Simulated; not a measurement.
Reactions of CH$_{7}$FO$_{2}$Si$_{2}$, SMILES `CO[SiH](F)O[SiH3]`.

Isolated molecules relaxed with PBE0-D4/def2-TZVP; ΔE leaves out vibrations. CCSD(T)/CBS is the MP2 limit (def2-TZVPP, def2-QZVPP) plus CCSD(T) − MP2 in def2-TZVPP, frozen cores. This one scheme is used for every species. DFT in def2-TZVPP. def2 core potentials past Kr. For Sn outer-core shells are correlated without core-valence functions, which leaves a few kJ/mol of doubt a bond. One conformer a species, not always the lowest.

```
                                                                                              reaction  CCSD(T)/CBS(def2) (kJ/mol)
`CO[SiH](F)O[SiH3]` + `[CH3][Sn]([CH3])([CH3])[Cl]` → `CO[SiH](F)O[SiH2]Cl` + `[CH3][SnH]([CH3])[CH3]`                           ?
                                   `CO[SiH](F)O[SiH3]` + `S[SiH2]Cl` → `CO[SiH](F)S[SiH2]Cl` + silanol                          68
                               `CO[SiH](F)O[SiH3]` + `C[SiH](N)O` → `F[SiH2]O[SiH3]` + `CO[Si](C)(N)O`                           ?
                    `CO[SiH](F)O[SiH3]` + `C=[CH][AlH][NH2]` → `C=C[SiH](F)O[SiH3]` + `C[O][AlH][NH2]`                         -15
                                             `CO[SiH](F)O[SiH3]` + `OBF` → `FBO[SiH3]` + `CO[SiH](O)F`                           ?
                   `CO[SiH](F)O[SiH3]` + `C=C[SiH2]O[SiH3]` → `C=C[SiH](F)OC` + `[SiH3]O[SiH2]O[SiH3]`                           8
                                    `CO[SiH](F)O[SiH3]` + `CC(F)CF` → `CO[SiH2]O[SiH3]` + `CC(F)(F)CF`                         204
                                           `CO[SiH](F)O[SiH3]` + `CNCS` → `CNCS[SiH3]` + `CO[SiH](O)F`                          37
                                                 `CO[SiH](F)O[SiH3]` + PH₃ → `[SiH3]P` + `CO[SiH](O)F`                          85
                   `CO[SiH](F)O[SiH3]` + `[CH3][Al]([F])[SH]` → `[F][Al]([SiH3])[SH]` + `CO[SiH](F)OC`                         201
```

(1) Fill in the missing values. (An estimate is asked.)

Largest T1 diagnostic: 0.013, for `[F][Al]([SiH3])[SH]`.

Answers

(1) Computed: `CO[SiH](F)O[SiH3]` + `[CH3][Sn]([CH3])([CH3])[Cl]` → `CO[SiH](F)O[SiH2]Cl` + `[CH3][SnH]([CH3])[CH3]`: +10.6 kJ/mol; `CO[SiH](F)O[SiH3]` + `C[SiH](N)O` → `F[SiH2]O[SiH3]` + `CO[Si](C)(N)O`: +4.2 kJ/mol; `CO[SiH](F)O[SiH3]` + `OBF` → `FBO[SiH3]` + `CO[SiH](O)F`: +19.9 kJ/mol.

Wall times of runs on species here (4 to 15 atoms): PBE0-D4/def2-TZVPP single point (29 runs), 0.65 to 14 s each on 2 to 4 threads, plus one NVIDIA H100 GPU for 8 of the runs; CCSD(T)/def2-QZVPP single point (4 runs), 10 to 80 s each on 2 threads, plus one NVIDIA H100 GPU for 2 of the runs; CCSD(T)/def2-TZVPP single point (29 runs), 1 s to 7.1 min each on 2 to 4 threads, plus one NVIDIA H100 GPU for 10 of the runs; PBE0-D4/def2-TZVP vibrational analysis (21 runs), 8.5 s to 4.2 min each on 2 to 4 threads, plus one NVIDIA H100 GPU for 2 of the runs. They ran on various AMD EPYC, Arm Neoverse and Intel Xeon processors (where recorded). Some hosts and some GPUs were shared, so the times are rough. The program was a development build.
